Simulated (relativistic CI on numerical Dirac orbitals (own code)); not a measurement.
Line list: Forbidden lines, Md82+

These numbers are calculated, not measured: Dirac-Coulomb-Breit CI, KLI orbitals optimised for each configuration, model QED (radiative potential, 1s self-energy scaled to tabulated hydrogen-like ionisation energies), unscaled Slater integrals (own radial code, finite nucleus).

CI space (outside the closed core [Ne]): 3s²3p⁶3d, 3s²3p⁵3d², 3s3p⁶3d², 3s²3p⁶4s, 3s²3p⁶4p, 3s²3p⁶4d, 3s²3p⁵3d4s, 3s²3p⁶4f, 3s²3p⁵3d4p, 3p⁶3d³, 3p⁵3d⁴, 3p⁵3d³4s. Double excitations out of closed p, d and f shells are left out; levels of such configurations are missing from the list, as are those of other unlisted configurations, and high levels can miss mixing partners. These lack a partner that the ground configuration has and come out too high: 3s²3p⁵3d4p.

| λ vac (Å) | Lower | Upper | Type | A (s⁻¹) | gf | Branching (%) |
| --- | --- | --- | --- | --- | --- | --- |
| 7.5092 | 3s²3p⁵3d² ⁴G°11/2 [23] | 3s²3p⁵3d² ²G°9/2 [47] | M1 | 2.21e+10 | 1.87e-03 | 53.0 |
| 7.5156 | 3s²3p⁵3d² ²D°5/2 [24] | 3s²3p⁵3d² ²F°5/2 [49] | M1 | 6.63e+09 | 3.37e-04 | 15.0 |
| 7.5435 | 3s²3p⁵3d² ²D°5/2 [24] | 3s²3p⁵3d² ²P°3/2 [48] | M1 | 8.67e+09 | 2.96e-04 | 18.2 |
| 7.5552 | 3s²3p⁵3d² ²F°7/2 [26] | 3s²3p⁵3d² ²F°5/2 [49] | M1 | 2.15e+10 | 1.10e-03 | 48.6 |
| 7.5585 | 3s²3p⁵3d² ⁴G°11/2 [23] | 3s²3p⁵3d² ⁴D°7/2 [46] | E2 | 2.69e+09 | 1.84e-04 | 2.7 |
| 7.5587 | 3s²3p⁵3d² ²H°11/2 [12] | 3s²3p⁵3d² ²H°9/2 [39] | E2 | 8.87e+08 | 7.60e-05 | 2.2 |
| 7.5587 | 3s²3p⁵3d² ²H°11/2 [12] | 3s²3p⁵3d² ²H°9/2 [39] | M1 | 2.19e+10 | 1.87e-03 | 53.6 |
| 7.5743 | 3s²3p⁵3d² ²G°7/2 [14] | 3s²3p⁵3d² ²H°9/2 [39] | M1 | 1.19e+09 | 1.03e-04 | 2.9 |
| 7.5812 | 3s²3p⁵3d² ⁴G°9/2 [9] | 3s²3p⁵3d² ⁴G°7/2 [35] | M1 | 1.85e+10 | 1.27e-03 | 8.9 |
| 7.5844 | 3s²3p⁵3d² ⁴F°9/2 [25] | 3s²3p⁵3d² ²G°9/2 [47] | M1 | 1.08e+10 | 9.31e-04 | 25.9 |
| 7.6119 | 3s²3p⁵3d² ⁴F°7/2 [10] | 3s²3p⁵3d² ⁴G°7/2 [35] | M1 | 5.57e+09 | 3.87e-04 | 2.7 |
| 7.6234 | 3s²3p⁵3d² ²D°5/2 [24] | 3s²3p⁵3d² ⁴D°7/2 [46] | M1 | 4.45e+09 | 3.10e-04 | 4.5 |
| 7.6348 | 3s²3p⁵3d² ⁴F°9/2 [25] | 3s²3p⁵3d² ⁴D°7/2 [46] | M1 | 9.22e+09 | 6.45e-04 | 9.3 |
| 7.6383 | 3s²3p⁵3d² ²P°1/2 [27] | 3s²3p⁵3d² ²P°3/2 [48] | M1 | 9.05e+09 | 3.17e-04 | 19.0 |
| 7.6384 | 3s²3p⁵3d² ²S°1/2 [15] | 3s²3p⁵3d² ⁴P°1/2 [38] | M1 | 6.74e+09 | 1.18e-04 | 16.5 |
| 7.6559 | 3s²3p⁵3d² ²F°7/2 [16] | 3s²3p⁵3d² ²H°9/2 [39] | M1 | 2.49e+09 | 2.19e-04 | 6.1 |
| 7.6688 | 3s²3p⁵3d² ²G°7/2 [14] | 3s²3p⁵3d² ⁴G°7/2 [35] | M1 | 4.98e+09 | 3.51e-04 | 2.4 |
| 7.6862 | 3s²3p⁵3d² ²G°9/2 [18] | 3s²3p⁵3d² ²H°9/2 [39] | E2 | 1.20e+09 | 1.06e-04 | 2.9 |
| 7.6862 | 3s²3p⁵3d² ²G°9/2 [18] | 3s²3p⁵3d² ²H°9/2 [39] | M1 | 1.04e+10 | 9.20e-04 | 25.4 |
| 7.7041 | 3s²3p⁵3d² ⁴D°5/2 [17] | 3s²3p⁵3d² ⁴D°3/2 [37] | M1 | 1.55e+10 | 5.52e-04 | 2.1 |
| 7.7064 | 3s²3p⁵3d² ²F°7/2 [28] | 3s²3p⁵3d² ²F°5/2 [49] | M1 | 2.83e+09 | 1.51e-04 | 6.4 |
| 7.7102 | 3s²3p⁵3d² ⁴S°3/2 [19] | 3s²3p⁵3d² ⁴P°1/2 [38] | M1 | 1.61e+10 | 2.87e-04 | 39.5 |
| 7.7670 | 3s²3p⁵3d² ²F°7/2 [28] | 3s²3p⁵3d² ²G°9/2 [47] | M1 | 3.27e+09 | 2.96e-04 | 7.8 |
| 7.8090 | 3s²3p⁵3d² ²P°3/2 [29] | 3s²3p⁵3d² ²P°3/2 [48] | M1 | 6.42e+09 | 2.35e-04 | 13.5 |
| 7.8198 | 3s²3p⁵3d² ²F°7/2 [28] | 3s²3p⁵3d² ⁴D°7/2 [46] | M1 | 1.16e+10 | 8.53e-04 | 11.7 |
| 7.8536 | 3s²3p⁵3d² ²D°5/2 [30] | 3s²3p⁵3d² ²F°5/2 [49] | M1 | 3.14e+09 | 1.74e-04 | 7.1 |
| 7.8841 | 3s²3p⁵3d² ²D°5/2 [30] | 3s²3p⁵3d² ²P°3/2 [48] | M1 | 4.10e+09 | 1.53e-04 | 8.6 |
| 7.8967 | 3s²3p⁵3d² ²P°3/2 [31] | 3s²3p⁵3d² ²P°3/2 [48] | M1 | 7.88e+09 | 2.95e-04 | 16.6 |
| 7.9240 | 3s²3p⁵3d² ²P°1/2 [22] | 3s²3p⁵3d² ⁴P°1/2 [38] | M1 | 9.15e+09 | 1.72e-04 | 22.4 |
| 7.9714 | 3s²3p⁵3d² ²D°5/2 [30] | 3s²3p⁵3d² ⁴D°7/2 [46] | M1 | 9.02e+09 | 6.87e-04 | 9.1 |

Terms are leading LS components. Brackets give the number of a level in order of energy, since labels repeat. The list gives strong lines, with weight on those to low levels, among the lowest 200 of 570 levels, so that lines to higher ones, which can be the strongest, are missing. Levels whose partners in the same complex of configurations lie outside the list can be far off, and so can their lines. Rates are taken at the computed energies, electric ones in the length gauge.

At this charge energies of transitions that change n are usually good to better than 1 %, and those within a shell (Δn = 0) to a few per cent.

LS names give the leading component of a level, which can be under half, so a name can repeat, a term be missing and a line seem to break the LS rules.

Cost: the run behind this took 0.43 s of wall time on one thread of Intel Xeon 6975P-C (Granite Rapids). The host was shared, so the time is rough.
